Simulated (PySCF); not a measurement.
Identify the unknown among the candidates.

All candidates are C4H12N2Si2.

* Dipole: 3.94 D [PBE0/pcSseg-1]
* 1H NMR: chemical shifts (computed TMS as zero) by class: 5.06 (2 H), 4.80 (2 H), 2.06 (2 H), 1.21 (2 H), 0.42 (3 H), -0.86 (1 H) ppm [GIAO PBE0/pcSseg-1]
* NMR, other nuclei: isotropic shieldings of nuclei other than C and H, by class: -30 (1 N), 265 (1 N), 380 (1 Si), 382 (1 Si) ppm [GIAO PBE0/pcSseg-1]
* 13C NMR: chemical shifts (computed TMS as zero) by class: 125.3 (1 C), 14.1 (1 C), 11.5 (1 C), -6.5 (1 C) ppm [GIAO PBE0/pcSseg-1]
* Rotational structure: rotational constants A, B, C: 5.764, 0.425, 0.402 GHz [GFN2-xTB]

Gas-phase values; electronic properties from PySCF, density fitting. Levels stand in brackets. The structure is a single GFN2-xTB conformer in the gas phase; no vibrational or solvent corrections. Each NMR value is the plain mean over a class of atoms that symmetry, rotation or inversion makes alike.

Question: Which candidate is it?
A. `C[SiH2]N[SiH2]CCC#N`
B. `CN([SiH3])C[SiH2]CC#N`
C. `N#C[SiH2]CNCC[SiH3]`
D. `C=CN1[SiH2]CN[Si@H]1C`

Answer: A. It is `C[SiH2]N[SiH2]CCC#N`. Numbering: `[CH3:1][SiH2:2][NH:3][SiH2:4][CH2:5][CH2:6][C:7]#[N:8]`. Its formula, C4H12N2Si2, gives 2 degrees of unsaturation: 0 rings and 2 π bonds in the structure found. 4 carbons fall into 4 classes; from least to most shielded: nitrile carbon [C7] (125.3 ppm), sp3 carbon bound to silicon [C5] (14.1 ppm), sp3 carbon next to a nitrile [C6] (11.5 ppm), Si-methyl carbon [C1] (-6.5 ppm). Hydrogen classes from least to most shielded: 2 H on an SiH2 silicon, Si2 (5.06 ppm), 2 H on an SiH2 silicon, Si4 (4.80 ppm), 2 H on an sp3 carbon next to a nitrile, C6 (2.06 ppm), 2 H on an sp3 carbon bound to silicon, C5 (1.21 ppm), 3 H on an Si-methyl carbon, C1 (0.42 ppm), 1 H on a nitrogen bridging silicon atoms, N3 (-0.86 ppm). The other shieldings belong to: -30 ppm, nitrile nitrogen [N8]; 265 ppm, nitrogen bridging silicon atoms [N3]; 380 ppm, SiH2 silicon [Si2]; 382 ppm, SiH2 silicon [Si4]. By its constants the optimised geometry is an asymmetric top.

The others, at the same levels:
- `CN([SiH3])C[SiH2]CC#N` fails: its computed 13C shifts are 121.7 (1 C), 42.3 (1 C), 42.2 (1 C), -3.5 (1 C) ppm, 1H shifts are 4.66 (3 H), 4.57 (2 H), 2.64 (3 H), 2.59 (2 H), 1.46 (2 H) ppm and rotational constant A is 4.155 GHz (against 5.764 GHz).
- `N#C[SiH2]CNCC[SiH3]` fails: its computed 13C shifts are 126.4 (1 C), 53.8 (1 C), 39.1 (1 C), 13.9 (1 C) ppm, 1H shifts are 4.19 (2 H), 3.91 (3 H), 3.12 (2 H), 3.11 (2 H), 0.96 (2 H), -0.26 (1 H) ppm and rotational constant A is 1.972 GHz (against 5.764 GHz).
- `C=CN1[SiH2]CN[Si@H]1C` fails: its computed 13C shifts are 143.5 (1 C), 93.7 (1 C), 27.4 (1 C), 1.4 (1 C) ppm, 1H shifts are 6.42 (1 H), 5.48 (1 H), 5.00 (1 H), 4.89 (1 H), 4.34 (1 H), 4.26 (1 H), 3.02 (1 H), 2.95 (1 H), 0.13 (3 H), 0.10 (1 H) ppm and rotational constant A is 1.790 GHz (against 5.764 GHz).

Each candidate is one conformer, not necessarily the lowest. The conformers computed, where there is a choice (atom-mapped SMILES and torsion angles):
- `[CH3:1][SiH2:2][NH:3][SiH2:4][CH2:5][CH2:6][C:7]#[N:8]`: C1–Si2–N3–Si4 12°, Si2–N3–Si4–C5 175°, N3–Si4–C5–C6 178°, Si4–C5–C6–C7 179°
- `[CH3:1][N:2]([SiH3:3])[CH2:4][SiH2:5][CH2:6][C:7]#[N:8]`: C1–N2–C4–Si5 64°, N2–C4–Si5–C6 160°, C4–Si5–C6–C7 179°
- `[N:1]#[C:2][SiH2:3][CH2:4][NH:5][CH2:6][CH2:7][SiH3:8]`: C2–Si3–C4–N5 73°, Si3–C4–N5–C6 -63°, C4–N5–C6–C7 -179°, N5–C6–C7–Si8 176°

The conformers of `C=CN1[SiH2]CN[Si@H]1C` aren't listed.

Time and hardware: 4 timed runs behind this (PBE0/pcSseg-1 NMR shielding; inputs of 20 atoms) took 42 s to 2.4 min of wall time each, on one thread of various Arm Neoverse and Intel Xeon processors. The hosts were shared with other jobs, which can slow a run.
